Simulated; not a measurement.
Spin states of [iodine monochloride]+, started from a rough parent molecule geometry. Each multiplicity (2, 4) was relaxed separately from this start (or a copy with other small noise):

```xyz
2

Cl     1.1395    -0.0083     0.0022
I     -1.1395     0.0083    -0.0022
```

Charge 1. Energies are electronic, without zero-point terms. Only these multiplicities were tried. The multiplicity alone is fixed; the spatial state is the one that the search reached.

### Question
What spin state does PBE/def2-TZVP with def2 ECPs (unrestricted) prefer here?

### Answer
Doublet < quartet. The doublet lies lowest; the quartet follows 33.2 kcal/mol above it.

| state | ΔE (kcal/mol) | <S²> | point group | bonding | Hessian |
|---|---|---|---|---|---|
| doublet | 0.0 | 0.75 | C∞v | same bonds | minimum |
| quartet | 33.2 | 3.75 | C∞v | same bonds | minimum |

- doublet: Bond lengths (Å): Cl1–I2 2.257.
- quartet: Distances (Å): Cl1–I2 2.591.

Spin–orbit coupling is left out, which matters for heavy atoms.
